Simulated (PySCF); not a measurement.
Species: C₂H₈F₂GeSi.
Atom-mapped SMILES: `[F:1][CH:2]([F:3])[SiH2:4][CH2:5][GeH3:6]` (hydrogens: H7 on C2; H8, H9 on Si4; H10, H11 on C5; H12, H13, H14 on Ge6)

Level: CAM-B3LYP/def2-SVPD in PySCF, non-relativistic, on one gas-phase PBE0-D3(BJ)/def2-SVP geometry that isn't relaxed in the solvent. The solvent is an IEF-PCM continuum (Bondi radii, 1.10 Å for H, scaled by 1.2), and excitations are vertical TDDFT with non-equilibrium linear response and a frozen core. Only the electrostatic response of the medium enters. Spin–orbit coupling is left out although an atom past zinc is present.

Gas-phase singlets (H = HOMO, L = LUMO):

```
state  E (eV)  λ (nm)      f               leading configurations
   S1   7.819     159  0.005                   H→L 43%, H→L+1 34%
   S2   7.951     156  0.011        H→L+3 30%, H→L 21%, H→L+1 18%
   S3   8.034     154  0.017               H-1→L 64%, H-1→L+1 14%
   S4   8.234     151  0.007                 H→L+2 48%, H→L+3 27%
   S5   8.366     148  0.232  H-1→L+1 54%, H-1→L 16%, H-1→L+2 10%
```

Give the list for acetonitrile (ε = 35.69), n² = 1.81.

| state | E (eV) | λ (nm) | f | leading configurations | change by rank (eV) |
| --- | --- | --- | --- | --- | --- |
| S1 | 7.875 | 157 | 0.009 | H→L+1 61%, H→L 13% | +0.056 |
| S2 | 7.973 | 156 | 0.014 | H→L 36%, H→L+2 23%, H-1→L 11% | +0.022 |
| S3 | 8.039 | 154 | 0.027 | H-1→L 48%, H-1→L+1 26%, H→L 10% | +0.005 |
| S4 | 8.287 | 150 | 0.423 | H-1→L+1 48%, H-1→L 30% | +0.053 |
| S5 | 8.344 | 149 | 0.026 | H→L+3 45%, H-2→L 16%, H→L 9% | -0.022 |

How do the frontier levels move from gas to acetonitrile?

```tsv
orbital	gas (eV)	solvent (eV)	change (eV)	Löwdin shares, gas	Löwdin shares, solvent
LUMO+2	1.43	1.60	+0.17	Ge6 30 %, Si4 20 %, H12 9 %, H14 7 %	Si4 18 %, C2 15 %, Ge6 14 %, F1 12 %
LUMO+1	0.97	1.23	+0.26	Ge6 20 %, Si4 13 %, C5 12 %, H14 8 %	Ge6 16 %, Si4 14 %, C5 12 %, H8 7 %
LUMO	0.74	1.03	+0.29	Ge6 40 %, Si4 10 %, H13 9 %, C5 8 %	Ge6 42 %, Si4 10 %, H13 9 %, H14 6 %
HOMO	-10.00	-9.87	+0.13	C2 26 %, F1 17 %, Si4 16 %, F3 16 %	C2 24 %, Si4 15 %, F1 14 %, F3 13 %
HOMO-1	-10.27	-9.96	+0.31	C5 33 %, Ge6 21 %, Si4 16 %, H13 11 %	C5 34 %, Ge6 21 %, Si4 16 %, H13 11 %
HOMO-2	-10.80	-10.49	+0.31	Ge6 23 %, C5 18 %, H12 13 %, Si4 11 %	Ge6 22 %, C5 16 %, H12 14 %, Si4 11 %
HOMO-3	-11.01	-10.69	+0.32	Ge6 39 %, H14 28 %, H12 18 %, C5 6 %	Ge6 38 %, H14 28 %, H12 16 %, C5 6 %
```

The HOMO–LUMO gap goes from 10.74 to 10.90 eV. Rows go by rank; for LUMO+2 the atom shares or the degeneracy differ between the runs, so the row needn't follow one orbital.

The values belong to the conformer `[F:1][CH:2]([F:3])[SiH2:4][CH2:5][GeH3:6]`: F1–C2–Si4–C5 -171°, C2–Si4–C5–Ge6 -60°.

Time and hardware: of two timed runs behind this (TDDFT CAM-B3LYP/def2-SVPD; inputs of 14 atoms), the shorter took 82 s of wall time and the longer 8.7 min, on one thread of Arm Neoverse N1. The hosts were shared with other jobs, which can slow a run.
